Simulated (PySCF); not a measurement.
Heavy-atom effects in SMILES F[B]([GeH2][BH2])F, B2F2GeH4

Geometry (Å), atoms numbered from 1 in this order:
```xyz
9

B     1.570   -0.658    0.072
Ge    0.092    0.705   -0.331
B    -1.686   -0.314    0.018
F    -2.188   -0.432    1.231
F    -2.342   -0.906   -0.959
H     1.967   -0.812    1.201
H     2.005   -1.368   -0.802
H     0.130    1.924    0.611
H     0.090    1.190   -1.792
```

Level of theory for the GIAO shieldings: PBE0/pcJ-1 (dyall-v2z on Ge), no solvent, finite nuclei, PBE0-D3(BJ)/def2-SVP geometry (PySCF integrals, density fitting).

Equivalent atoms are averaged.

Isotropic shieldings, Schrödinger Hamiltonian:
| atoms | σ (ppm) |
| --- | --- |
| Ge2 | 1681 |
| F4/F5 | 183.4 |
| B1 | -25.7 |
| B3 | 68.0 |
| H6/H7 | 20.49 |
| H8/H9 | 27.45 |

Q: Give the shieldings of the two-component calculation and the changes.

A: 
```csv
atoms,place against the nearest atom past Zn,scalar change,spin change,"σ, full (ppm)"
Ge2,itself,+3,+190,1875
F4/F5,2 bonds away,+0.7,+4.5,188.6
B1,bonded,+0.4,+1.6,-23.7
B3,bonded,0.0,+1.1,69.1
H6/H7,2 bonds away,+0.05,-0.17,20.37
H8/H9,bonded,-0.16,+0.30,27.59
```

Scalar change: spin-free X2C less non-relativistic. Spin change: spin–orbit X2C less spin-free X2C; at a heavy nucleus it also holds the spin-dependent field terms, which shield all compounds of the element alike (a few ppm at F already). Among H and C the largest spin change is at H8/H9 (bonded): shielded by 0.30 ppm, so its chemical shift falls against a spin-free estimate.

Q: How much does spin–orbit coupling lower the total energy, and what happens to the HOMO–LUMO gap?

A: With screened-nuclear spin–orbit coupling the energy falls by 1.2 eV, nearly all of it in the cores of the heavy atoms; the gap goes from 5.71 to 5.70 eV.

Time and hardware: 3 timed runs behind this (PBE0/pcJ-1 Ge:dyall-v2z NMR shielding; inputs of 9 atoms) needed 19 to 54 s of wall time each, on one thread of Intel Xeon 6975P-C. The hosts were shared with other jobs, which can slow a run.
